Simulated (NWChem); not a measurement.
```csv
,SMILES,formula,geometry optimised at
A,Cl[Si](I)(O)Cl,SiHOICl2,PBE0/def2-SVP
B,[F][Ga]([Cl])[Cl],GaCl2F,PBE0/def2-SVP
C,O[Si](F)(Cl)Cl,SiHOCl2F,PBE0/def2-SVP
D,Cl[SiH](Cl)O,SiH2OCl2,PBE0/def2-SVP
```

Rank by vertical ionisation energy (ΔSCF), lowest first, as NWChem gives it at PBE/def2-SVP; def2 core potentials past Kr. Flexible species stand in one conformer each, which need not be the lowest.

A (9.77 eV), D (10.72 eV), C (11.13 eV), B (11.37 eV)
